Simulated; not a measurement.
The gradient vanishes at this geometry of AlHCl (point group C∞v).

```xyz
3

Al     0.0000     0.0000     0.1494
H      0.0000     0.0000     1.8787
Cl     0.0000     0.0000    -2.0282
```
Charge 0, spin multiplicity 2.

Problem. Minimum or saddle, according to PBE0-D3(BJ)/def2-TZVP, unrestricted?

Solution. Saddle of order 2, 1144i, 1144i cm⁻¹. Modes (cm⁻¹): 1144i, 1144i, 421, 1287. The lowest imaginary mode moves mainly H2. Stepping along it and relaxing lowers the energy by 1.13 eV: the bonds are kept, in a shape that is bent, 116° (that point against this one: Al–H 1.60 against 1.73 Å; Al–Cl 2.11 against 2.18 Å; sorted bond angles differing by up to 64°), and the point group is then Cs (minimum). The finite-difference Hessian keeps the D3 coordination weights fixed. At the final point <S²> = 0.75.
